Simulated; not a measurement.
Removal energies from the americium ion Am+, [Rn] 5f7 7s1, by Delta-SCF beside the eigenvalue of the level emptied. Calculated with a radial shooting solver on a logarithmic mesh with Libxc functionals: scalar-relativistic Kohn-Sham, r2SCAN, spin-polarised, spherical densities, finite nucleus; meta-GGA in the generalised Kohn-Sham scheme; Fermi nuclear charge, rms radius of each element as measured or else 0.836 A^(1/3) + 0.57 fm. Open shells are filled with parallel spins first.

[
 {"removed from": "7s", "final configuration": "[Rn] 5f7", "Delta-SCF (eV)": "11.931", "-eigenvalue (eV)": "9.531"},
 {"removed from": "5f", "final configuration": "[Rn] 5f6 7s1", "Delta-SCF (eV)": "16.401", "-eigenvalue (eV)": "10.183"},
 {"removed from": "6p", "final configuration": "[Hg] 5f7 6p5 7s1", "Delta-SCF (eV)": "32.568", "-eigenvalue (eV)": "27.701"},
 {"removed from": "6s", "final configuration": "[Xe] 4f14 5d10 5f7 6s1 6p6 7s1", "Delta-SCF (eV)": "60.345", "-eigenvalue (eV)": "55.031"}
]

Timing: 5 timed runs behind this took 0.49 to 0.54 s of wall time each (median 0.49 s), on one thread (processor not recorded).
